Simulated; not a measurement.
F₃Lu, triplet, at a GFN2-xTB geometry (such geometries of metal compounds can be far from the true shape) (an excited spin state: with Lu³⁺ 4f¹⁴, the ground state of LuF₃ is a closed-shell singlet) (core potentials on Lu), with bond 2-1 at 1.25 times its length.

Input for the program:
Input:
```yaml
crystal:
  periodic: [false, false, false]
  atoms:
    - {symbol: Lu, position_ang: [-0.00000000, -0.00000000, 0.00000000]}
    - {symbol: F, position_ang: [-2.05964961, -1.25627054, 0.06023419]}
    - {symbol: F, position_ang: [0.01290577, 1.79971734, -0.69872109]}
    - {symbol: F, position_ang: [1.63481392, -0.79470091, 0.65053373]}
basis:
  gaussian:
    orbitals: def2-SVP
hamiltonian:
  xc: pbe0
magnetization: {spin_polarized: true, initial_magnetization: 2}
scf: {lower_state_search: standard}
```

Q: Give the total energy at the level PBE0/def2-SVP.

A: -1535.1442 Eh

Q: Give the number of basis functions at the level PBE0/def2-SVP.

A: 123

Q: What is the computed <S^2> (PBE0/def2-SVP)?

A: 2.004

Q: Roughly what does it cost on one core?

A: very roughly 110 core-seconds.
